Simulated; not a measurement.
Total energies of the cluster KC4 (the lowest doublet isomer of a short search) from the program at PBE0-D4/def2-TZVP, gas phase (1 Eh = 27.2114 eV = 2625.5 kJ/mol). The reference geometry is relaxed at r2SCAN-D4/def2-SVP.

Cartesian coordinates in Å:
```
K 0.1490 -0.8339 -1.8712
C -0.0832 0.8884 0.3435
C -0.1153 -0.3374 0.8872
C 0.0704 1.8877 -0.4542
C -0.0210 -1.6049 1.0947
```

```csv
state,geometry,energy (Eh)
charge 0 doublet,reference,-751.82354
charge 1 triplet,reference,-751.51467
charge 0 quartet,relaxed at r2SCAN-D4/def2-SVP,-751.72812
free K atom (doublet),–,-599.73886
free C atom (triplet),–,-37.80537
```

(1) Work out the vertical ionisation energy to the triplet.

(2) Which of the charge 0 states is lowest, and how far above it are the others?

(3) What is the binding energy per atom against free atoms?

(1) E(charge 1 triplet) − E(charge 0 doublet) = -751.51467 − (-751.82354) = 0.30887 Eh = 8.40 eV. For comparison, −ε of the highest occupied level of the spin that leaves is 6.30 eV at this level, 2.10 eV less.

(2) The doublet. quartet: -751.72812 − (-751.82354) = 0.09542 Eh = 250.5 kJ/mol.

(3) Atoms: 1 × (-599.73886) + 4 × (-37.80537) = -750.96034 Eh. Binding: -750.96034 − (-751.82354) = 0.86320 Eh = 23.49 eV, or 4.70 eV for each of 5 atoms (no zero-point energy, no counterpoise term).

The structure comes from a short search, and lower isomers may exist.

Timing: 3 timed runs behind this (PBE0-D4/def2-TZVP single point; inputs of 5 atoms) needed 4.9 to 11 s of wall time each, on 2 threads of Arm Neoverse V2. Launch command: `dft run in.yaml --threads 2 --pin off --events-out ev --progress --plain --max-ram 4352MiB`. The hosts were shared with other jobs. The program was a development build.
